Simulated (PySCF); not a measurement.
**What settings do to a single point of [At2]+**

The sound run of [At2]+ (doublet) uses PySCF 2.14.0, UKS r2SCAN, At def2-SVP with ECP60; non-relativistic Hamiltonian with scalar-relativistic core potentials where named; density fitting; no spin-orbit coupling, grid (50, 194), threshold 1e-8 Eh and 55 cycles, at the relaxed geometry:

```xyz
2

At    0.0000    0.0000    1.4040
At    0.0000    0.0000   -1.4040
```

There At1 has a Mulliken charge of 0.50 e and the dipole about the centre of mass is 0.00 D. Each run below changes one thing and starts from free metal ions and neutral atoms unless it says otherwise; with 55 cycles, smearing, a level shift and second-order steps follow where DIIS fails, and their cycles count. Energy shifts count from the sound run.

```
                                               change    outcome  cycles  energy shift (eV)  largest force component (eV/Å)  charge on At1 (e)  dipole about the centre of mass (D)
start from the bare core Hamiltonian, limit 56 cycles  converged       8             0.0000                            0.00               0.50                                 0.00
```

Task: One further run converged with energy shift (eV) -0.0697, largest force component (eV/Å) 0.01, charge on At1 (e) 0.50, dipole about the centre of mass (D) 0.00. Which change was it?
A. threshold 1e-06
B. At2 put 1.1 Å from At1, limit 68 cycles
C. grid (99, 590)

Result: C.

Task: And the other changes listed?

Result: 
```
                                 change    outcome  cycles  energy shift (eV)  largest force component (eV/Å)  charge on At1 (e)  dipole about the centre of mass (D)
At2 put 1.1 Å from At1, limit 68 cycles  converged       7             393.85                         1655.18               0.50                                 0.00
                        threshold 1e-06  converged       6             0.0000                            0.00               0.50                                 0.00
```

Unsound on purpose, so not properties of the compound: At2 put 1.1 Å from At1, limit 68 cycles.

Started from ions, an open shell can land on another state than the sound run's, and that then enters the shifts.

Forces carry noise of the integration grid, about 0.01 to 0.03 eV/Å.

No frequency check is given that shows the relaxed geometry to be a minimum. Open shells may have lower solutions than the one found.

Time and hardware: 6 timed runs behind this (inputs of 2 atoms) took 1.5 to 6.8 s of wall time each (median 2.5 s), on 2 threads of Arm Neoverse V1. The hosts were shared, so the times are rough.
